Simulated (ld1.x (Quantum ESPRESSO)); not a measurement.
## Before and after: ultrasoft potential for Po

Po, ultrasoft, made with ld1.x (Quantum ESPRESSO) 7.5 (PBE, scalar-relativistic). Core [Xe] 4f14 5d10, reference 6s2 6p4. Waves: 6s (bound): rcut 1.65, rcutus 2.15 bohr; 6s channel at -0.45 Ry: rcut 1.65, rcutus 2.15 bohr; 6p (bound): rcut 1.80, rcutus 2.40 bohr; 6p channel at 2 Ry: rcut 1.80, rcutus 2.40 bohr. Local part: all-electron potential smoothed inside 1.60 bohr (lloc = -2). Core correction: a·sin(br)/r model core inside 1.20 bohr. Augmentation charge: built from norm-conserving waves at rcut, not smoothed further.

All-electron outer shells of the reference configuration (PBE, scalar-relativistic, ld1.x):

```tsv
shell	level (eV)	outermost node (bohr)	outermost maximum (bohr)
5p	-106.19	0.47	0.83
5d	-33.23	0.50	0.99
6s	-16.91	0.96	1.79
6p	-5.62	1.11	2.30
```

Change: local potential all-electron potential smoothed inside 2.15 bohr (lloc = -2).

Cutoffs: the cutoffs (Ry, on a coarse ladder) from which the occupation-weighted sum of valence levels, in a spherical-Bessel basis at the reference potential, stays within 10 and 1 mRy of its value at 400 Ry; they do not see the model core or the augmentation charge, which bear on the density cutoff. Errors are all-electron minus pseudo energies relative to the spin-unpolarised reference configuration.

Task: Predict the effect on cutoff, ghosts and configuration errors.

Result: The potential gets harder (6 Ry and 12 Ry → 6 Ry and 15 Ry); the bound ghost in d disappears; the errors of the 7 common tests hardly move; the range in which the s phases agree widens (upper end 2.7 → 3.7). A state that the projectors do not describe sees the local part alone, so a deeper or shallower local part can create or remove a ghost.

```tsv
quantity	base	changed
cutoff, loose	6 Ry	6 Ry
cutoff, tight	12 Ry	15 Ry
bound ghosts	d	none
error for 6s2 6p3, meV [ΔE 9.21 eV]	-11	-11
error for 6s2 6p2, meV [ΔE 26.20 eV]	-62	-62
error for 6s2 6p1, meV [ΔE 51.71 eV]	-199	-199
error for 6s1 6p4, meV [ΔE 21.36 eV]	-58	-58
error for 6s1 6p5, meV [ΔE 11.46 eV]	-27	-27
error for 6s2 6p3.5, meV [ΔE 3.69 eV]	-3.0	-3.0
error for 6s2 6p0, meV [ΔE 86.31 eV]	-484	-484
s: phases at 2.59 bohr within 0.05 rad from the reference energy up to (Ry; the scan ends near 5)	2.7	3.7
p: phases at 2.59 bohr within 0.05 rad from the reference energy up to (Ry; the scan ends near 5)	to the end of the scan	to the end of the scan
lowest overlap eigenvalue by channel	s 0.30, p 0.45	s 0.33, p 0.50
```

 A true bound ghost makes a file unfit for plane-wave use even where its test errors are small: the radial tests pick states by their node count and pass the ghost by.

Time and hardware: of two timed runs behind this, the shorter took 1.6 s of wall time and the longer 1.7 s, on one thread (processor not recorded).
